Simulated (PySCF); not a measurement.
## Unknown compound

The spectra below were simulated for a compound C5H4O2.

$^{1}$H NMR (400 MHz, computed): δ 9.92 (s, 1H), 7.57 (d, J = 2.0 Hz, 1H), 7.36 (d, J = 4.1 Hz, 1H), 6.63 (dd, J = 4.1, 2.0 Hz, 1H).

$^{13}$C{$^{1}$H} NMR (computed): δ 169.6, 152.9, 143.3, 112.8, 111.5.

How the numbers were obtained: J couplings at B3LYP/pcJ-1 (without the spin–dipole term), NMR shieldings at KT3/pcSseg-2/GIAO, PBE0-D3(BJ)/def2-SVP geometry, in PySCF 2.14 (non-relativistic Hamiltonian, one computed conformer, no solvent).

Scale: $^{1}$H (31.35 ppm) and $^{13}$C (181.31 ppm) against TMS (reference shieldings calculated alike).

Problem. Propose a structure and justify it.

Solution. 
- The formula gives 4 degrees of unsaturation (1 ring in the answer).
- 5 carbon signals for 5 carbons: no two carbons are equivalent.
- Carbon types of the structure: 1 × C, 4 × CH, which accounts for all hydrogens.
- δC 169.6: aldehyde carbonyl carbon.
- δC 152.9: substituted aromatic carbon next to the ring oxygen.
- δC 143.3: aromatic CH next to the ring oxygen.
- δC 112.8, 111.5: aromatic CH.
- δH 9.92: hydrogen on an aldehyde carbonyl carbon; the C=O anisotropy and electron withdrawal place aldehyde protons far downfield.
- δH 7.57: hydrogen on an aromatic CH next to the ring oxygen; ring-current deshielding.
- δH 7.36, 6.63: hydrogen on an aromatic CH; the ring current deshields protons in the ring plane.
- The protons at 7.36 and 6.63 share a coupling of 4.1 Hz (vicinal, an ortho-type coupling).

These data were computed for SMILES O=Cc1ccco1.

The shifts were computed for this structure.

Splittings below 1 Hz are ignored in the labels, and close J values are merged. Unscaled 3J(H,H) at this level run about 10 % above measured values. Shifts are as computed, not scaled to solution data. Of 1211 compounds with measured shifts, 218 miss one by over three times the rms of a fit or turn the order of signals round; such compounds aren't used in these exercises.

Wall-clock times with 11 atoms in the input: B3LYP/pcJ-1 indirect spin-spin coupling, 25 s; KT3/pcSseg-2 NMR shielding, 54 s. They ran on one thread (processor not recorded). Each time covers all that its run computed.
